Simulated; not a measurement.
Born–Oppenheimer molecular dynamics of Cl$_{4}$HSn (6 atoms, charge 0, multiplicity 2). It starts at the highest image of a converged band. Of that band: Neighbouring images differ by up to 1.3 eV, so the band resolves the path poorly. A vibrational analysis at the climbing image gives one clearly imaginary mode, 593i cm⁻¹: a first-order saddle point.

These are results of UKS B3LYP-D4/def2-SVP, not measurements.

```yaml
ensemble: NVE (velocity Verlet)
time_step: 0.5 fs
steps_asked: 200
starting_velocities_drawn_for: 300 K
seed: 10607
```

First frame:

```xyz
6
Properties=species:S:1:pos:R:3
Sn -0.005 0.000 0.031
Cl 0.006 0.000 2.427
Cl 2.198 0.000 -0.770
Cl -1.111 1.910 -0.756
Cl -1.111 -1.910 -0.756
H 0.025 0.000 4.407
```

Task: What does the run give?

Result: The run went to its last step.

```
steps done                                               : 200
time covered                                             : 100 fs
mean temperature over the second half                    : 265 K
spread of the potential energy over the second half      : 3.2 meV per atom
mean potential energy of the second half above the start : 3.0 meV per atom
```

The conserved energy stayed within 0.0057 meV per atom of its start (net change -0.0045 meV per atom), so the integration is sound. A run of 0.1 ps of so small a system gives no equilibrium averages.

Task: What happens to the structure?

Result: Between its relaxed ends the band would form Cl2–H6 and break Sn1–Cl2. These pairs go: Cl2–H6 1.98 → 6.33 Å, Sn1–Cl2 2.40 → 2.33 Å. In the last frame they stand as before the step (other bonds may differ from the relaxed reactants and products). It ends as Cl4Sn + H. Pairs count as bonded within 1.25 times the sum of covalent radii (0.12 Å more for H–H). Another seed would give other details.

Task: How do temperature and energy run in time?

Result: 
| time (fs) | T (K) | potential energy less start (eV) | conserved less start (meV/atom) |
| --- | --- | --- | --- |
| 0 | 300 | 0.000 | 0.00 |
| 3 | 307 | -0.004 | 0.00 |
| 6 | 321 | -0.011 | 0.00 |
| 9 | 336 | -0.019 | -0.01 |
| 12 | 346 | -0.024 | -0.01 |
| 15 | 349 | -0.025 | -0.01 |
| 18 | 344 | -0.023 | -0.01 |
| 21 | 335 | -0.018 | 0.00 |
| 24 | 324 | -0.012 | 0.00 |
| 27 | 315 | -0.008 | 0.00 |
| 30 | 311 | -0.006 | 0.00 |
| 33 | 312 | -0.006 | 0.00 |
| 36 | 318 | -0.010 | 0.00 |
| 39 | 327 | -0.014 | 0.00 |
| 42 | 334 | -0.017 | 0.00 |
| 45 | 336 | -0.019 | -0.01 |
| 48 | 332 | -0.016 | -0.01 |
| 51 | 319 | -0.010 | -0.01 |
| 54 | 298 | 0.001 | -0.01 |
| 57 | 272 | 0.014 | 0.00 |
| 60 | 246 | 0.028 | 0.00 |
| 63 | 224 | 0.039 | 0.00 |
| 66 | 210 | 0.047 | 0.00 |
| 69 | 206 | 0.049 | 0.00 |
| 72 | 213 | 0.045 | 0.00 |
| 75 | 228 | 0.037 | 0.00 |
| 78 | 248 | 0.027 | 0.00 |
| 81 | 268 | 0.016 | 0.00 |
| 84 | 287 | 0.007 | -0.01 |
| 87 | 300 | 0.000 | -0.01 |
| 90 | 306 | -0.003 | -0.01 |
| 93 | 305 | -0.002 | -0.01 |
| 96 | 297 | 0.001 | -0.01 |
| 99 | 286 | 0.007 | 0.00 |

The run took 8.6 min on 4 threads of Arm Neoverse V2 (shared host), peak memory 0.4 GiB.
